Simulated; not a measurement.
Results of a calculation; reference values are marked as such.
Initial-state core-level shifts of neutral darmstadtium when its valence configuration changes from [Rn] 5f14 6d9 7s1. Code: a radial shooting solver on a logarithmic mesh with Libxc functionals. Model: scalar-relativistic Kohn-Sham, r2SCAN, spin-unpolarised, spherical densities, finite nucleus; meta-GGA in the generalised Kohn-Sham scheme; Fermi nuclear charge, rms radius 6.05 fm (estimated from 0.836 A^(1/3) + 0.57 fm). Shifts are changes of the shell-averaged eigenvalues in eV (positive: less bound); the change of the density at the nucleus, which sets a Mossbauer isomer shift, is in e/bohr^3, on a base of 3.361e+07.

\begin{tabular}{lrrrrr}
valence & 4p & 5p & 6s & 6p & density at nucleus \\ \hline
5f14 6d8.5 7s1 7p0.5 & -2.199 & -2.197 & -2.195 & -2.116 & +80 \\
5f13 6d10 7s1 & -8.703 & -7.629 & -3.906 & -2.459 & +653 \\
5f13.5 6d9 7s1.5 & -5.203 & -4.674 & -2.819 & -1.996 & +1048 \\
5f13.5 6d9 7s1 7p0.5 & -6.597 & -6.072 & -4.222 & -3.417 & +408 \\
5f13 6d9 7s1 7p1 & -13.223 & -12.138 & -8.395 & -6.766 & +823 \\
5f14 6d8 7s2 & -1.711 & -1.696 & -1.682 & -1.484 & +1441 \\
5f14 6d8 7s1 7p1 & -4.280 & -4.274 & -4.263 & -4.085 & +157 \\
5f13.5 6d8.5 7s1 7p1 & -8.728 & -8.198 & -6.337 & -5.432 & +488 \\
5f13.5 6d7.5 7s2 7p1 & -10.642 & -10.086 & -8.185 & -7.038 & +2111 \\
\end{tabular}

Cost: 10 timed runs behind this took 0.16 to 0.17 s of wall time each (median 0.16 s), on one thread (processor not recorded).
